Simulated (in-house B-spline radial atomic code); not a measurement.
Orbital energies and mean radii along the 3-electron series, configuration [He] 2s1. The effective charge is n√(-2ε), a non-relativistic measure. Computed with a radial B-spline atomic code at the basis-set limit: Dirac-Hartree-Fock, average of the configuration, finite nuclei.

```
  ion    Z  energy of 2s1/2 (Eh)  mean radius of 2s1/2 (bohr)  energy of 1s1/2 (Eh)  mean radius of 1s1/2 (bohr)  effective charge of 2s1/2
Hg77+   80               -866.98                     0.066213              -3453.79                      0.01651                     83.282
Tl78+   81               -892.42                     0.065112              -3551.72                     0.016241                     84.495
Pb79+   82               -918.39                     0.064034              -3651.51                     0.015977                     85.715
Bi80+   83               -944.89                     0.062977              -3753.21                     0.015718                     86.943
Po81+   84               -971.93                     0.061942              -3856.82                     0.015465                     88.179
At82+   85               -999.55                     0.060926              -3962.45                     0.015216                     89.423
Rn83+   86              -1027.72                     0.059931              -4069.94                     0.014972                     90.674
Fr84+   87              -1056.49                     0.058954              -4179.61                     0.014732                     91.934
Ra85+   88              -1085.87                     0.057994              -4291.36                     0.014497                     93.204
Ac86+   89              -1115.88                     0.057051              -4405.35                     0.014265                     94.483
Th87+   90              -1146.49                     0.056127              -4521.31                     0.014038                      95.77
Pa88+   91                     ?                            ?                     ?                            ?                          ?
 U89+   92              -1209.72                     0.054323               -4760.2                     0.013595                     98.375
Np90+   93               -1242.4                     0.053441              -4883.41                     0.013377                     99.696
Pu91+   94               -1275.7                     0.052578              -5008.52                     0.013165                     101.02
Am92+   95                     ?                            ?                     ?                            ?                          ?
Cm93+   96                     ?                            ?                     ?                            ?                          ?
Bk94+   97              -1380.25                     0.050059                 -5400                     0.012543                     105.08
Cf95+   98              -1416.64                     0.049246              -5535.59                     0.012343                     106.46
Es96+   99              -1453.85                     0.048444              -5673.99                     0.012144                     107.85
Fm97+  100               -1491.9                     0.047654              -5815.09                     0.011949                     109.25
```

Q: Fill in the row of Pa88+.

A: energy of 2s1/2 (Eh): -1177.81; mean radius of 2s1/2 (bohr): 0.055215; energy of 1s1/2 (Eh): -4639.81; mean radius of 1s1/2 (bohr): 0.013814; effective charge of 2s1/2: 97.069.

Q: Fill in the row of Am92+.

A: energy of 2s1/2 (Eh): -1309.77; mean radius of 2s1/2 (bohr): 0.051726; energy of 1s1/2 (Eh): -5136.36; mean radius of 1s1/2 (bohr): 0.012955; effective charge of 2s1/2: 102.36.

Q: Fill in the row of Cm93+.

A: energy of 2s1/2 (Eh): -1344.64; mean radius of 2s1/2 (bohr): 0.050886; energy of 1s1/2 (Eh): -5266.98; mean radius of 1s1/2 (bohr): 0.012747; effective charge of 2s1/2: 103.72.

Q: How does the screening of 2s1/2 change?

A: Z less the effective charge goes from -3.28 at Z = 80 to -9.25 at Z = 100; as the effective charge is taken from the energy by the non-relativistic formula, relativistic binding enters this too.

Timing: 21 timed runs behind this took 0.12 to 0.34 s of wall time each (median 0.18 s), on one thread (processor not recorded).
